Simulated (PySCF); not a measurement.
Species: C₇H₁₄P (charge +1).
SMILES with atom numbers: `[CH2:1]=[CH:2][CH2:3][P@H+:4]([CH3:5])[C:6](=[CH2:7])[CH3:8]` (hydrogens: H9, H10 on C1; H11 on C2; H12, H13 on C3; H14 on P4; H15, H16, H17 on C5; H18, H19 on C7; H20, H21, H22 on C8)

Level of theory: PBE0-D3(BJ)/def2-SVP geometry optimisation, gas phase (PySCF 2.14.0).

Q: What internal coordinates does the optimisation give?

A: 
| bond | length (Å) |
| --- | --- |
| C1=C2 | 1.334 |
| C2–C3 | 1.500 |
| C3–P4 | 1.821 |
| P4–C5 | 1.798 |
| P4–C6 | 1.797 |
| C6=C7 | 1.340 |
| C6–C8 | 1.500 |
| C1–H9 | 1.095 |
| C1–H10 | 1.093 |
| C2–H11 | 1.096 |
| C3–H12 | 1.103 |
| C3–H13 | 1.103 |
| P4–H14 | 1.410 |
| C5–H15, C5–H16, C5–H17 | 1.100 |
| C7–H18 | 1.094 |
| C7–H19 | 1.095 |
| C8–H20, C8–H21, C8–H22 | 1.101 |

Bonds in one row agree within 0.01 Å and their mean is given. A selection of angles:
| angle | degrees |
| --- | --- |
| C1–C2–C3 | 123.9 |
| C2–C3–P4 | 111.3 |
| C3–P4–C5 | 109.7 |
| C3–P4–C6 | 112.2 |
| C5–P4–C6 | 112.2 |
| P4–C6–C7 | 117.7 |
| P4–C6–C8 | 116.8 |
| C7–C6–C8 | 125.5 |

Dihedral angles: C1–C2–C3–P4 106° (anticlinal); C2–C3–P4–C5 -61° (synclinal); C3–P4–C6–C7 -117° (anticlinal).

P4 (phosphonium phosphorus) is tetrahedral (angles from 107.1° to 112.2°). C7 (terminal =CH2 carbon) is planar (angles 122.8°, 120.4° and 116.7°, sum 360.0°, 0.00 Å off the plane of its three neighbours). C6 (fully substituted alkene carbon) is planar (angles 125.5°, 117.7° and 116.8°, sum 360.0°, 0.00 Å off the plane of its three neighbours). Of the pairs four or more bonds apart, H14···H18 is among the closest relative to their van der Waals radii: 2.43 Å, 101 % of the sum of Bondi's values. C2 (alkene CH carbon) is planar (angles 123.9°, 119.8° and 116.3°, sum 360.0°, 0.00 Å off the plane of its three neighbours). The C–P distances run from 1.797 Å (P4–C6, drawn single) to 1.821 Å (C3–P4, drawn single), a spread of 0.024 Å. C1 (terminal =CH2 carbon) is planar (angles 122.0°, 121.0° and 117.0°, sum 360.0°, 0.01 Å off the plane of its three neighbours).

Point group: C1 (no symmetry element, even within 0.4 Å). No frequency check.

Hardware: an AMD EPYC 9R45 with one thread, shared host. Cost: 76 s, 0.76 GiB resident at most. This is the geometry optimisation.

One conformer stands for the species.
